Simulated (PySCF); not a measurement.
A species of formula C7H14O2 has this rotational fingerprint, computed with PBE0-D3(BJ)/def2-SVP geometry optimisation, gas phase (PySCF 2.14.0):

| Item | Value |
| --- | --- |
| Rotational constants | A = 2317, B = 1113, C = 889.6 MHz |
| Dipole components | \|μa\| = 0.34 D, \|μb\| = 0.69 D, \|μc\| = 1.38 D |
| Inertial defect | -104.29 u·Å² |
| κ | -0.69 |

Question: Which structure is it? (One computed conformer of each.)
A. `[CH3:1][CH2:2][CH2:3][O:4][C:5](=[O:6])[CH2:7][CH2:8][CH3:9]` with C1–C2–C3–O4 -176°, C2–C3–O4–C5 -83°, C3–O4–C5–O6 -1°, O4–C5–C7–C8 165°, C5–C7–C8–C9 -69°
B. `[CH3:1][CH2:2][CH2:3][CH2:4][O:5][C:6](=[O:7])[CH2:8][CH3:9]` with C1–C2–C3–C4 179°, C2–C3–C4–O5 -178°, C3–C4–O5–C6 -84°, C4–O5–C6–O7 0°, O5–C6–C8–C9 -178°
C. `[CH3:1][CH2:2][CH:3]([CH2:4][CH3:5])[O:6][C:7]([CH3:8])=[O:9]` with C1–C2–C3–C4 178°, C2–C3–C4–C5 -179°, C2–C3–O6–C7 118°, C3–O6–C7–C8 -179° (3-pentyl acetate)
D. `[CH3:1][CH2:2][O:3][C:4](=[O:5])[C@@H:6]([CH3:7])[CH2:8][CH3:9]` with C1–C2–O3–C4 -84°, C2–O3–C4–O5 -1°, O3–C4–C6–C7 127°, C4–C6–C8–C9 61° (ethyl 2-methylbutyrate)

Answer: D. It is CCOC(=O)[C@@H](C)CC, an asymmetric top, point group C1. The candidates at the same level (rigid rotor, commonest isotopes):

```
             SMILES  A (MHz)  B (MHz)  C (MHz)  μa (D)  μb (D)  μc (D)  Δ (u·Å²)  point group                        rotor
     CCC(CC)OC(C)=O     1636     1408    909.3    0.87    0.08    1.69   -112.20      near Cs               asymmetric top
       CCCOC(=O)CCC     4820    644.5    626.0    0.59    1.43    0.10    -81.71           C1  near-prolate asymmetric top
       CCCCOC(=O)CC     4408    598.0    572.9    0.39    1.24    0.91    -77.54           C1  near-prolate asymmetric top
CCOC(=O)[C@@H](C)CC     2317     1113    889.6    0.34    0.69    1.38   -104.29           C1               asymmetric top
```

`CCCCOC(=O)CC` has A 90 % too high; `CCCOC(=O)CCC` has A 108 % too high; `CCC(CC)OC(C)=O` has A 29 % too low. No structure here is proved a minimum.

Run times: 4 timed runs behind this (PBE0-D3(BJ)/def2-SVP geometry optimisation; inputs of 23 atoms) needed 67 s to 5.1 min of wall time each, on one thread (processor not recorded).
